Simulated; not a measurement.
The input:
Input:
```yaml
crystal:
  periodic: [false, false, false]
  atoms:
    - {symbol: O, position_ang: [-0.00000000, -0.00000000, -0.10875384]}
    - {symbol: H, position_ang: [0.00000000, 0.00000000, 0.87003075]}
basis:
  gaussian:
    orbitals: 6-31G
total_charge: -1
magnetization: {spin_polarized: false}
correlation: {method: mp2}
```

Question: What does this run give for the MP2 correlation energy, number of basis functions, total energy?

Answer: 
The MP2 correlation energy is -0.1253 Eh and the number of basis functions comes out as 11. The total energy is -75.4371 Eh.

A gas-phase anion may not be bound at this level; its values then depend on the basis.
